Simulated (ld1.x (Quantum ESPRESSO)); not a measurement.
indium (In): ultrasoft pseudisation with LDA (PZ), scalar-relativistic reference atom.

```
Element                 : indium
Generator               : ld1.x (Quantum ESPRESSO) 7.5
Type                    : ultrasoft
Functional              : LDA (PZ)
Relativity              : scalar-relativistic
Frozen core             : [Kr] 4d10
Valence charge          : 3
Reference configuration : 5s2 5p1
Partial waves           : 5s (bound): rcut 1.50, rcutus 1.85 bohr; 5s channel at 3.35 Ry: rcut 1.50, rcutus 1.85 bohr; 5p (bound): rcut 1.90, rcutus 2.60 bohr; 5p channel at 1.95 Ry: rcut 1.90, rcutus 2.60 bohr
Local potential         : all-electron potential smoothed inside 2.35 bohr (lloc = -2)
Core correction         : none
Augmentation charge     : built from norm-conserving waves at rcut, not smoothed further
```

All-electron outer shells of the reference configuration (LDA (PZ), scalar-relativistic, ld1.x):

```json
{"shell": "4p", "level (eV)": "-78.05", "outermost node (bohr)": "0.42", "outermost maximum (bohr)": "0.82"}
{"shell": "4d", "level (eV)": "-18.71", "outermost node (bohr)": "0.40", "outermost maximum (bohr)": "0.94"}
{"shell": "5s", "level (eV)": "-8.49", "outermost node (bohr)": "1.02", "outermost maximum (bohr)": "2.13"}
{"shell": "5p", "level (eV)": "-2.70", "outermost node (bohr)": "1.14", "outermost maximum (bohr)": "2.85"}
```

Q: Is a potential produced?

A: No. ld1.x (Quantum ESPRESSO) 7.5 stopped with "run_pseudo: Errors in PS-KS equation": the pseudo-atom solver did not find the valence states with the expected number of nodes, which is the usual sign of a ghost state. Before that it printed "Warning: n=1, l=0 expected 0 nodes, found 1".

Run time: the run behind this lasted 0.6 s of wall time on one thread (processor not recorded).
